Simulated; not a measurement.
All-electron atom: the uranium ion U2+ in [Rn] 5f4. All-electron calculation, scalar-relativistic Kohn-Sham, PBE, spin-unpolarised, spherical densities, finite nucleus; Fermi nuclear charge, rms radius 5.8571 fm. Program: a radial shooting solver on a logarithmic mesh with Libxc functionals.

Normalised radial functions P(r) = r R(r), r in bohr:

r,4f,6p,5f
0.001315,0.0000,0.0032,0.0000
0.002058,0.0000,0.0066,0.0000
0.003195,0.0000,0.0131,0.0000
0.004961,0.0000,0.0256,0.0000
0.007703,0.0001,0.0481,0.0000
0.01206,0.0007,0.0852,0.0002
0.01872,0.0035,0.1314,0.0010
0.02907,0.0155,0.1586,0.0045
0.04514,0.0625,0.1023,0.0182
0.07065,0.2210,-0.0817,0.0641
0.1097,0.6141,-0.2185,0.1752
0.1703,1.2627,0.0062,0.3426
0.2645,1.7448,0.3075,0.3948
0.4139,1.4429,-0.0876,0.0706
0.6427,0.6321,-0.4476,-0.5100
0.9979,0.1194,0.2511,-0.8401
1.549,0.0071,0.8678,-0.7220
2.425,0.0001,0.5684,-0.4115
3.766,0.0000,0.1357,-0.1605
5.847,0.0000,0.0093,-0.0343

4f: eigenvalue -381.41 eV, 0 radial nodes, <r> = 0.355 bohr, 90 % of the charge inside 0.550 bohr. 6p: eigenvalue -34.073 eV, 4 radial nodes at r = 0.0595, 0.169, 0.390, 0.888 bohr, <r> = 1.84 bohr, 90 % of the charge inside 2.65 bohr. 5f: eigenvalue -13.375 eV, 1 radial node at r = 0.439 bohr, <r> = 1.54 bohr, 90 % of the charge inside 2.55 bohr.

The calculation behind this took 0.17 s (wall time) on one thread (processor not recorded).
